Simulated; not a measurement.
Two members of one family (Zr on a disiloxane), computed with an electronic-structure code in the gas phase; def2 core potentials for Zr, no spin–orbit coupling. The two geometries come from different levels. Binding counts from free atoms in the multiplicity of their measured ground term, without zero-point energy. Names give formal oxidation states. A dash marks a value that wasn't run or was left out as unsound. The structures are stationary points that may keep the symmetry of their start. Remarks come from the PBE and PBE0 runs and from stability tests at other levels; not every state was tested. HOMO above LUMO (over both spins in singlets and doublets, within one spin in higher multiplets; at PBE or PBE0), or a gap under 0.15 eV within one spin, warns that the state may not be the lowest or that an electron is smeared out.

First: (OH)2Zr(OSiH2)2O (singlet, charge 0, B3LYP-D4/def2-SVP geometry).

Cartesian coordinates in Å:
```
Zr 1.085 -0.891 -0.452
O 1.720 -0.964 -2.273
O 1.999 -2.099 0.746
O 1.100 0.954 0.244
Si -0.063 2.020 0.772
O -1.546 1.271 0.642
Si -2.150 -0.198 0.136
O -0.870 -1.138 -0.359
H 2.069 -1.035 -3.164
H 2.476 -2.710 1.310
H 0.175 2.369 2.198
H -0.064 3.238 -0.081
H -2.848 -0.848 1.278
H -3.084 0.031 -0.998
```

```csv
level,HOMO (eV),LUMO (eV),gap (eV),vertical IE (eV),vertical triplet (eV),binding per atom (eV)
PBE-D4/def2-SVP,-6.66,-1.16,5.50,–,–,–
PBE-D4/def2-TZVP,-6.82,-1.36,5.47,9.25,5.79,–
r2SCAN-D4/def2-TZVP,-7.17,-1.09,6.08,–,6.24,–
PBE0-D4/def2-SVP,-8.11,-0.34,7.77,–,–,4.45
PBE0-D4/def2-TZVP,-8.22,-0.50,7.72,10.00,–,4.46
```

Metal–donor distances: 4 × O 1.93 to 1.97 Å. Remarks: gap within one spin near zero at PBE or PBE0 (triplet).

Second: (OMe)2Zr(OSiH2)2O (singlet, charge 0, PBE-D4/def2-SVP geometry).

```tsv
atom	x (Å)	y (Å)	z (Å)
Zr1	-0.340	0.194	0.054
O2	-2.032	-0.724	0.257
C3	-3.249	-1.388	0.404
O4	-0.494	2.122	0.139
C5	-0.620	3.509	0.207
O6	0.590	-0.378	-1.599
Si7	2.030	-1.177	-1.901
O8	2.777	-1.527	-0.439
Si9	2.458	-1.286	1.192
O10	1.000	-0.477	1.349
H11	-3.306	-2.271	-0.274
H12	-4.106	-0.719	0.164
H13	-3.383	-1.754	1.448
H14	-0.094	3.916	1.101
H15	-0.180	3.995	-0.693
H16	-1.689	3.816	0.271
H17	1.757	-2.467	-2.617
H18	2.942	-0.299	-2.706
H19	3.565	-0.460	1.777
H20	2.373	-2.625	1.865
```

Q: Estimate how these quantities change from the first to the second (second minus first).

A: 
| level | Δ HOMO (eV) | Δ LUMO (eV) | Δ gap (eV) | Δ vertical IE (eV) | Δ vertical triplet (eV) | Δ binding per atom (eV) |
| --- | --- | --- | --- | --- | --- | --- |
| PBE-D4/def2-SVP | 0.20 | -0.02 | -0.22 | – | – | – |
| PBE-D4/def2-TZVP | 0.24 | 0.01 | -0.23 | -0.51 | -0.40 | – |
| r2SCAN-D4/def2-TZVP | 0.25 | 0.01 | -0.24 | – | -0.47 | – |
| PBE0-D4/def2-SVP | 0.13 | -0.01 | -0.14 | – | – | -0.07 |
| PBE0-D4/def2-TZVP | 0.15 | 0.00 | -0.15 | -0.46 | – | -0.10 |

Metal–donor distances: 4 × O 1.94 to 1.98 Å. Remarks: gap within one spin near zero at PBE or PBE0 (triplet).

Cost: 26 timed runs behind this (inputs of 14 to 20 atoms) needed 1.9 s to 2.6 min of wall time each (median 9.3 s), on 2 to 4 threads of AMD EPYC 7R13 or Arm Neoverse V1, plus one NVIDIA H100 GPU for 13 of the runs. For example: PBE-D4/def2-SVP single point (3 runs, 14 to 20 atoms), 1.9 to 7 s each on 2 to 4 threads, plus one NVIDIA H100 GPU for one of the runs; PBE-D4/def2-TZVP single point (7 runs, 14 to 20 atoms), 2.1 to 15 s each on 2 to 4 threads, plus one NVIDIA H100 GPU for 4 of the runs; PBE0-D4/def2-TZVP single point (7 runs, 14 to 20 atoms), 3.7 s to 2.6 min each on 2 to 4 threads, plus one NVIDIA H100 GPU for 4 of the runs; B3LYP-D4/def2-SVP relaxation (14 atoms), 25 s on 4 threads. Each time covers all that its run computed. The hosts and some GPUs were shared, and the program was a development build.
